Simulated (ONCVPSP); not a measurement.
An odd input for ONCVPSP 4.0.1 (chlorine)

Command:

```bash
oncvpspnr.x < Cl.dat > Cl.out
```

Input:

```
# ATOM AND REFERENCE CONFIGURATION
# atsym  z   nc   nv     iexc    psfile
  Cl 17.00    3    2  -102130      upf
#
#   n    l    f
    1    0    2.00
    2    0    2.00
    2    1    6.00
    3    0    2.00
    3    1    5.00
#
# PSEUDOPOTENTIAL AND OPTIMIZATION
# lmax
    2
#
#   l,   rc,      ep,       ncon, nbas, qcut
    0    1.20    0.00    4    8    6.30
    1    1.00    0.00    5    8    8.20
    2    1.00    0.05    3    7    8.20
#
# LOCAL POTENTIAL
# lloc, lpopt,  rc(5),   dvloc0
    4    5    0.70    0.00
#
# VANDERBILT-KLEINMAN-BYLANDER PROJECTORs
# l, nproj, debl
    0    1    1.50
    1    2    1.40
    2    2    2.40
#
# MODEL CORE CHARGE
# icmod, fcfact, rcfact
    3    5.75    1.70
#
# LOG DERIVATIVE ANALYSIS
# epsh1, epsh2, depsh
   -2.00    5.00    0.02
#
# OUTPUT GRID
# rlmax, drl
    6.00    0.00
#
# TEST CONFIGURATIONS
# ncnf
    4
# nvcnf
#   n    l    f
    2
    3    0    2.00
    3    1    4.00
#
    2
    3    0    2.00
    3    1    3.00
#
    2
    3    0    2.00
    3    1    2.00
#
    2
    3    0    2.00
    3    1    4.50
#
```

This is an input that runs to its end, with one change: drl set to zero. The unchanged file is no sound one. Note: ghosts flagged at negative energy: s at -48.9 eV, p at -164.8 eV; GHOST(+) flags only above 600 eV. A true bound ghost makes a file unfit for plane-wave use.

How does the run end?

The program refuses the input: "test_data: must have drl > 0.0". (oncvpspnr.x prints a scalar-relativistic banner.)

```
ONCVPSP  (Optimized Norm-Conservinng Vanderbilt PSeudopotential)
scalar-relativistic version 4.0.1

test_data: must have drl > 0.0
ERROR: test_data found   1 ERROR; stopping
```
